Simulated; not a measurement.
## Worked example: CHF2I + OH → CHFI + HOF

Species: CHF2I (difluoroiodomethane) `FC(F)I`, singlet; OH, doublet; CHFI `F[CH]I`, doublet; HOF `OF`, singlet. A radical takes F: the energy is the difference in strength between the C–F bond broken and the O–F bond made.

Shapes, held fixed at every level: PBE0-D4/def2-TZVP. Programs: an electronic-structure code. The zero-point and thermal change to 298 K, harmonic and unscaled (PBE0-D4/def2-TZVP), is -0.8 kJ/mol.

At CCSD(T)/def2-TZVPP; 1 Eh = 2625.50 kJ/mol:

| species | energy (Eh) |
| --- | --- |
| CHF2I | -535.243658 |
| OH | -75.641505 |
| CHFI | -435.434297 |
| HOF | -175.341719 |

Task: Work out ΔH(298 K) of the reaction at this level.

Result: 
1. Products less reactants: (-435.434297) + (-175.341719) − [(-535.243658) + (-75.641505)] = 0.109147 Eh = +286.6 kJ/mol.
2. With the thermal change: +286.6 + (-0.8) = +285.8 kJ/mol.

Other levels give +240.5 (SPW92/def2-TZVPP) to +312.0 kJ/mol (BHLYP-D4/def2-TZVPP). No measured value is set beside it here. Open shells run unrestricted unless RO is named. For atoms past krypton def2 sets carry core potentials with scalar relativity. Correlated rows may include outer-core shells of I, which these sets cover unevenly.

Run times: 32 timed runs behind this (inputs of 2 to 5 atoms) needed 0.25 to 48 s of wall time each (median 1.3 s), on 2 threads of AMD EPYC 7R13 (where recorded), plus one NVIDIA H100 GPU for one of the runs. Some hosts and some GPUs were shared with other jobs. The program was a development build.
